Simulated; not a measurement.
Computed with an electronic-structure code on PBE0-D4/def2-TZVP structures; ΔE is electronic, products minus reactants. CCSD(T)/CBS adds triple-zeta CCSD(T) − MP2 to the extrapolated MP2 energy (def2 sets, frozen cores). This one scheme is used for every species. DFT in def2-TZVPP. For Ge, Se outer-core shells are correlated without core-valence functions, which leaves a few kJ/mol of doubt a bond. Scalar relativity is left out up to krypton. Each species was taken in one conformer, which may not be the lowest.

Consider the ligand exchange at a Ge–O bond: `[CH3][GeH2][O]C=O` + H₂Se → `[CH3][GeH2][SeH]` + `O=CO`.

`[CH3][GeH2][O]C=O`:

```xyz
11

C    -0.557    1.510    0.077
Ge    0.566    0.215   -0.822
O     1.051   -1.109    0.371
C     0.058   -1.850    0.813
O    -1.099   -1.712    0.508
H    -0.079    1.837    1.001
H    -0.703    2.380   -0.566
H    -1.522    1.061    0.307
H     1.957    0.766   -1.169
H    -0.083   -0.472   -2.028
H     0.411   -2.627    1.509
```

H₂Se:

Cartesian coordinates in Å:
```
Se -0.288 0.267 0.561
H 0.310 0.831 -0.654
H -0.023 -1.098 0.093
```

`[CH3][GeH2][SeH]`:

Z-matrix (Å, degrees):
```
C
Ge 1 1.949
H 1 1.090 2 109.8
H 1 1.090 2 110.1 3 -119.8
H 1 1.092 2 110.1 3 120.3
Se 2 2.363 1 110.8 3 57.9
H 2 1.540 1 111.0 3 179.5
H 2 1.538 1 111.8 3 -57.5
H 6 1.469 2 92.9 1 63.8
```

`O=CO`:

Z-matrix (Å, degrees):
```
C
O 1 1.194
O 1 1.335 2 125.1
H 1 1.099 2 125.1 3 -180.0
H 3 0.969 1 107.3 2 0.0
```

**Question.** Is it downhill or uphill in electronic energy at CCSD(T)/CBS, and by how much? (Estimate.)

**Answer.** Computed: Downhill: ΔE = -17.6 kJ/mol.

**Question.** What do these levels give: ωB97X-V, B2PLYP, CAM-B3LYP, CCSD(T)/def2-TZVPP, MP2/CBS(def2), CCSD/CBS(def2)? (Estimate.)

**Answer.** The calculation gave: ωB97X-V -14.1, B2PLYP -16.5, CAM-B3LYP -13.0, CCSD(T)/def2-TZVPP -13.9, MP2/CBS(def2) -21.5, CCSD/CBS(def2) -18.3 kJ/mol.

Largest T1 diagnostic among the species: 0.016.

Leaving LDA and LC-ωPBE aside and taking each functional with its dispersion term where it has one, the values, not all of them listed here, spread over 16.8 kJ/mol, from HSE06-D4 to B97M-V. LDA lies +5.8 kJ/mol from PBE without D4. From r2SCAN to r2SCAN0 (25 % exact exchange), in def2-TZVPP and without D4, ΔE moves by −3.2 kJ/mol. At CCSD(T), def2-SVP lies +9.9 kJ/mol from the extrapolated value and def2-TZVPP +3.8 kJ/mol.

Wall-clock times of runs on species here (3 to 11 atoms): PBE0-D4/def2-TZVPP single point (4 runs), 0.56 to 3.9 s each on 2 to 4 threads; HSE06-D4/def2-TZVPP single point, 1.9 s on 4 threads; CCSD(T)/def2-SVP single point (4 runs), 0.51 to 13 s each on 2 to 4 threads; B97M-V/def2-TZVPP single point (4 runs), 2.3 to 12 s each on 2 to 4 threads; PBE0-D4/def2-TZVP relaxation (4 runs), 3.7 to 60 s each on 2 to 4 threads; PBE0-D4/def2-TZVP vibrational analysis (4 runs), 4.5 s to 3.5 min each on 2 to 4 threads. They ran on various AMD EPYC and Arm Neoverse processors (where recorded). Some hosts were shared with other jobs. The program was a development build.
